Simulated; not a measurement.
Relaxation of Al(OH)2 (intended: SMILES [OH][Al][OH]; every atom displaced at random, sigma 0.10 A). Method: PBE/def2-TZVP, unrestricted.

Input:
```yaml
crystal:
  periodic: [false, false, false]
  atoms:
    - { symbol: Al, position_ang: [-0.0211, -0.5401, -0.0932] }
    - { symbol: O, position_ang: [1.2535, 0.142, -1.149] }
    - { symbol: H, position_ang: [1.6988, 0.6695, -1.5395] }
    - { symbol: O, position_ang: [-1.1862, -0.1514, 1.1357] }
    - { symbol: H, position_ang: [-1.745, -0.12, 1.6459] }
basis:
  gaussian: { orbitals: def2-TZVP }
hamiltonian:
  xc: pbe
magnetization:
  spin_polarized: true
  initial_magnetization: 1
relax:
  f_tol: 0.004
  max_steps: 150
  escape_saddle: false
```

Output:

```
[...]
mean field -10719.15554822 eV, -393.9217006924 hartree, gradient 9.7e-6 eV, S^2 0.752108; 0 other end points of the search recorded, 0 dependent functions left out
the calculation of the forces begins
reference -10719.15558713 eV, -393.9217021226 hartree; 16, 15 occupied and 95, 96 virtual orbitals, 649 factors
relax step   3: F+E_penalty+E_count = -10719.15554822 eV  Δ(F+E_penalty+E_count) = -8.979e-2 eV  max|allowed force component| = 3.000e-1 eV/Å  Δτ_max = 0.0848 Å  (31 SCF iters, accepted)
these checks for a lower state are left out or cut short: starts, cluster_reference, orbital_swaps, neighbouring_geometries, increment
integrals: 0.03 GiB planned
649 factors; their error is unknown
mean field: 0.32 GiB planned
mean field -10719.20119440 eV, -393.9233781586 hartree, gradient 1.2e-5 eV, S^2 0.751886; 0 other end points of the search recorded, 0 dependent functions left out
the calculation of the forces begins
reference -10719.20123256 eV, -393.9233795611 hartree; 16, 15 occupied and 95, 96 virtual orbitals, 649 factors
relax step   4: F+E_penalty+E_count = -10719.20119440 eV  Δ(F+E_penalty+E_count) = -4.565e-2 eV  max|allowed force component| = 5.537e-1 eV/Å  Δτ_max = 0.1099 Å  (31 SCF iters, accepted)
these checks for a lower state are left out or cut short: starts, cluster_reference, orbital_swaps, neighbouring_geometries, increment
integrals: 0.03 GiB planned
649 factors; their error is unknown
mean field: 0.32 GiB planned
mean field -10719.25651422 eV, -393.9254111245 hartree, gradient 1.8e-5 eV, S^2 0.751839; 0 other end points of the search recorded, 0 dependent functions left out
the calculation of the forces begins
reference -10719.25655223 eV, -393.9254125214 hartree; 16, 15 occupied and 95, 96 virtual orbitals, 649 factors
relax step   5: F+E_penalty+E_count = -10719.25651422 eV  Δ(F+E_penalty+E_count) = -5.532e-2 eV  max|allowed force component| = 3.897e-1 eV/Å  Δτ_max = 0.0630 Å  (30 SCF iters, accepted)
these checks for a lower state are left out or cut short: starts, cluster_reference, orbital_swaps, neighbouring_geometries, increment
integrals: 0.03 GiB planned
649 factors; their error is unknown
mean field: 0.32 GiB planned
mean field -10719.30811057 eV, -393.9273072555 hartree, gradient 1.0e-5 eV, S^2 0.751759; 0 other end points of the search recorded, 0 dependent functions left out
the calculation of the forces begins
reference -10719.30814854 eV, -393.9273086508 hartree; 16, 15 occupied and 95, 96 virtual orbitals, 649 factors
relax step   6: F+E_penalty+E_count = -10719.30811057 eV  Δ(F+E_penalty+E_count) = -5.160e-2 eV  max|allowed force component| = 5.481e-1 eV/Å  Δτ_max = 0.0576 Å  (30 SCF iters, accepted)
these checks for a lower state are left out or cut short: starts, cluster_reference, orbital_swaps, neighbouring_geometries, increment
integrals: 0.03 GiB planned
649 factors; their error is unknown
mean field: 0.32 GiB planned
mean field -10719.38429264 eV, -393.9301068950 hartree, gradient 7.5e-6 eV, S^2 0.751692; 0 other end points of the search recorded, 0 dependent functions left out
the calculation of the forces begins
reference -10719.38432958 eV, -393.9301082523 hartree; 16, 15 occupied and 95, 96 virtual orbitals, 649 factors
relax step   7: F+E_penalty+E_count = -10719.38429264 eV  Δ(F+E_penalty+E_count) = -7.618e-2 eV  max|allowed force component| = 1.544e0 eV/Å  Δτ_max = 0.1958 Å  (36 SCF iters, accepted)
these checks for a lower state are left out or cut short: starts, cluster_reference, orbital_swaps, neighbouring_geometries, increment
integrals: 0.03 GiB planned
649 factors; their error is unknown
mean field: 0.32 GiB planned
mean field evaluation 64: about -10719.4785 eV, gradient 7.4e-2 eV
mean field -10719.46998986 eV, -393.9332562098 hartree, gradient 1.4e-5 eV, S^2 0.751683; 0 other end points of the search recorded, 0 dependent functions left out
the calculation of the forces begins
reference -10719.47002628 eV, -393.9332575480 hartree; 16, 15 occupied and 95, 96 virtual orbitals, 649 factors
relax step   8: F+E_penalty+E_count = -10719.46998986 eV  Δ(F+E_penalty+E_count) = -8.570e-2 eV  max|allowed force component| = 3.713e-1 eV/Å  Δτ_max = 0.0781 Å  (31 SCF iters, accepted)
these checks for a lower state are left out or cut short: starts, cluster_reference, orbital_swaps, neighbouring_geometries, increment
integrals: 0.03 GiB planned
649 factors; their error is unknown
mean field: 0.32 GiB planned
mean field -10719.47609754 eV, -393.9334806627 hartree, gradient 9.2e-6 eV, S^2 0.751647; 0 other end points of the search recorded, 0 dependent functions left out
the calculation of the forces begins
reference -10719.47613398 eV, -393.9334820020 hartree; 16, 15 occupied and 95, 96 virtual orbitals, 649 factors
relax step   9: F+E_penalty+E_count = -10719.47609754 eV  Δ(F+E_penalty+E_count) = -6.108e-3 eV  max|allowed force component| = 8.484e-2 eV/Å  Δτ_max = 0.0208 Å  (32 SCF iters, accepted)
these checks for a lower state are left out or cut short: starts, cluster_reference, orbital_swaps, neighbouring_geometries, increment
integrals: 0.03 GiB planned
649 factors; their error is unknown
mean field: 0.32 GiB planned
mean field -10719.47698504 eV, -393.9335132779 hartree, gradient 8.1e-6 eV, S^2 0.751636; 0 other end points of the search recorded, 0 dependent functions left out
the calculation of the forces begins
reference -10719.47702143 eV, -393.9335146152 hartree; 16, 15 occupied and 95, 96 virtual orbitals, 649 factors
relax step  10: F+E_penalty+E_count = -10719.47698504 eV  Δ(F+E_penalty+E_count) = -8.875e-4 eV  max|allowed force component| = 4.440e-2 eV/Å  Δτ_max = 0.0177 Å  (32 SCF iters, accepted)
these checks for a lower state are left out or cut short: starts, cluster_reference, orbital_swaps, neighbouring_geometries, increment
integrals: 0.03 GiB planned
649 factors; their error is unknown
mean field: 0.32 GiB planned
mean field -10719.47729144 eV, -393.9335245376 hartree, gradient 8.1e-6 eV, S^2 0.751633; 0 other end points of the search recorded, 0 dependent functions left out
the calculation of the forces begins
reference -10719.47732778 eV, -393.9335258732 hartree; 16, 15 occupied and 95, 96 virtual orbitals, 649 factors
relax step  11: F+E_penalty+E_count = -10719.47729144 eV  Δ(F+E_penalty+E_count) = -3.064e-4 eV  max|allowed force component| = 1.792e-2 eV/Å  Δτ_max = 0.0142 Å  (32 SCF iters, accepted)
these checks for a lower state are left out or cut short: starts, cluster_reference, orbital_swaps, neighbouring_geometries, increment
integrals: 0.03 GiB planned
649 factors; their error is unknown
mean field: 0.32 GiB planned
mean field evaluation 96: about -10719.4773 eV, gradient 8.8e-6 eV
mean field -10719.47730458 eV, -393.9335250206 hartree, gradient 8.8e-6 eV, S^2 0.751633; 0 other end points of the search recorded, 0 dependent functions left out
the calculation of the forces begins
reference -10719.47734089 eV, -393.9335263552 hartree; 16, 15 occupied and 95, 96 virtual orbitals, 649 factors
relax step  12: F+E_penalty+E_count = -10719.47730458 eV  Δ(F+E_penalty+E_count) = -1.314e-5 eV  max|allowed force component| = 4.491e-3 eV/Å  Δτ_max = 0.0051 Å  (32 SCF iters, accepted)
these checks for a lower state are left out or cut short: starts, cluster_reference, orbital_swaps, neighbouring_geometries, increment
integrals: 0.03 GiB planned
649 factors; their error is unknown
mean field: 0.32 GiB planned
mean field -10719.47732274 eV, -393.9335256881 hartree, gradient 8.8e-6 eV, S^2 0.751633; 0 other end points of the search recorded, 0 dependent functions left out
the calculation of the forces begins
reference -10719.47735906 eV, -393.9335270228 hartree; 16, 15 occupied and 95, 96 virtual orbitals, 649 factors
relax step  13: F+E_penalty+E_count = -10719.47732274 eV  Δ(F+E_penalty+E_count) = -1.816e-5 eV  max|allowed force component| = 2.195e-4 eV/Å  Δτ_max = 0.0030 Å  (32 SCF iters, accepted)
integrals: 0.03 GiB planned
649 factors; their error is unknown
mean field: 0.32 GiB planned
mean field -10719.47732274 eV, -393.9335256881 hartree, gradient 5.4e-5 eV, S^2 0.751633; 1 other end points of the search recorded, 0 dependent functions left out
the calculation of the forces begins
reference -10719.47735906 eV, -393.9335270228 hartree; 16, 15 occupied and 95, 96 virtual orbitals, 649 factors
Total energy: -10719.47735906 eV, -393.9335270228 hartree
Atom 0 at    -0.002022    -0.804539    -0.121326 Å, force    -0.000206     0.000061    -0.000124 eV/Å
Atom 1 at     1.184842    -0.114887    -1.152318 Å, force     0.000220    -0.000095     0.000182 eV/Å
Atom 2 at     1.334684     0.843797    -1.148323 Å, force    -0.000081     0.000073    -0.000074 eV/Å
Atom 3 at    -0.921292     0.221515     0.916321 Å, force    -0.000075    -0.000019    -0.000119 eV/Å
Atom 4 at    -1.596212    -0.145886     1.505545 Å, force     0.000142    -0.000020     0.000136 eV/Å
Dipole moment:    -0.202735    -0.029647     0.189577 e Å
```

Vibrations at the relaxed geometry, end of the output:

```
integrals: 0.03 GiB planned
649 factors; their error is unknown
mean field: 0.32 GiB planned
mean field -10719.47726215 eV, -393.9335234615 hartree, gradient 1.2e-6 eV, S^2 0.751632; 0 other end points of the search recorded, 0 dependent functions left out
the calculation of the forces begins
reference -10719.47729835 eV, -393.9335247918 hartree; 16, 15 occupied and 95, 96 virtual orbitals, 649 factors
Total energy: -10719.47735896 eV, -393.9335270191 hartree
Atom 0 at    -0.002022    -0.804539    -0.121326 Å, force    -0.000202    -0.000011    -0.000139 eV/Å
Atom 1 at     1.184842    -0.114887    -1.152318 Å, force     0.000242    -0.000065     0.000165 eV/Å
Atom 2 at     1.334684     0.843797    -1.148323 Å, force    -0.000069     0.000074    -0.000086 eV/Å
Atom 3 at    -0.921292     0.221515     0.916321 Å, force    -0.000114     0.000017    -0.000077 eV/Å
Atom 4 at    -1.596212    -0.145886     1.505545 Å, force     0.000142    -0.000016     0.000137 eV/Å
Dipole moment:    -0.202734    -0.029648     0.189576 e Å
Vibrations: 202.61 273.16 311.90 599.28 623.22 733.26 859.32 3746.93 3782.56 cm⁻¹, zero-point energy 0.690112 eV
```

Outcome: the intended bonds are there; minimum. Another start of this set ends 0.52 kcal/mol lower at this level (same bonds; that end against this one: another conformation, H–O–Al–O torsions 180° against 0/180°; C2v). <S²> = 0.75. Bonds are judged by distance (1.2 times the sum of covalent radii, 1.32 for bridging hydrogen, 1.5 where pieces are held stiffly; atoms across a flat four-ring of two O, N, S or halogen bridges, and doubly bridged s-block atoms, are not joined).
